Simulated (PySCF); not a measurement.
**Correlation energy of Rn²⁺ (radon, charge +2)**

[Xe] 4f14 5d10 6s2 6p4, high-spin 3P determinant. All numbers are calculated (PySCF 2.14, scalar relativity through the core potential, in def2-TZVP with the def2 core potential (60 electrons) (6s5p3d2f, 50 functions)). Frozen: 5s2 5p6 5d10; 6 electrons correlated.

MP2 pair energies summed by pair of shells (mhartree):

| pair | energy | share (%) |
| --- | --- | --- |
| 6p-6p | -36.82 | 47.8 |
| 6s-6p | -34.48 | 44.8 |
| 6s-6s | -5.66 | 7.4 |

Total MP2 correlation energy: -76.96 mhartree.

Same-spin part -17.63 and opposite-spin part -59.33 mhartree; SCS-MP2 scales them by 1/3 and 6/5 to -77.08 mhartree.

```
  level  correlation energy (mhartree)
   CCSD                         -91.72
    (T)                          -1.95
CCSD(T)                         -93.67
```

Diagnostics: T1 = 0.0053, D1 = 0.0146, largest double amplitude 0.036.

Task: Is a single reference adequate?

Result: Yes, within this model without spin-orbit coupling: T1 lies below 0.03 and no double amplitude reaches 0.07.

Spin-orbit coupling is strong in this species, so the high-spin LS determinant is a model state.

Of two timed runs behind this, the shorter took 0.04 s of wall time and the longer 1 s, on one thread of Arm Neoverse V2. The hosts were shared, so the times are rough. Work shared with other runs, such as the integrals, isn't counted.
